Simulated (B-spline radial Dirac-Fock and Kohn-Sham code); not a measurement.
**Auger decay of the N7 hole in Hs⁶⁺**

System: hassium as Hs⁶⁺, [Rn] 5f14 6d2 (predicted ground configuration).

Calculated with a radial finite-basis atomic code, using one-electron (LDA, Dirac) transition rates at Dirac-Fock energies. Kinetic energies are configuration averages from the vacuum level; the two-hole energies are estimated from single-hole states.

```tsv
transition	kinetic energy (eV)	width (meV)	share (%)
N7-O1O6	21.77	25.7	1.9
N7-O1O7	26.45	112	8.1
N7-O3O4	84.19	59.2	4.3
N7-O3O5	110.0	103	7.5
N7-O2O7	129.3	89.5	6.5
N7-O4O5	259.7	12.8	0.9
N7-O3O6	287.4	20.3	1.5
N7-O3O7	292.6	154	11.2
N7-O4O7	443.5	138	10.1
N7-O5O6	463.0	10.1	0.7
N7-O5O7	469.0	177	12.9
N7-O7P1	585.6	18.8	1.4
N7-O7P2	623.9	17.5	1.3
N7-O6O7	646.4	174	12.6
N7-O7O7	651.4	180	13.1
N7-O7P3	659.7	26.2	1.9
```

The listed channels hold 96 % of the non-radiative rate. Summed by principal shells, of 1.37 eV in all: NOO 92.5 %, NOP 7.4 %.
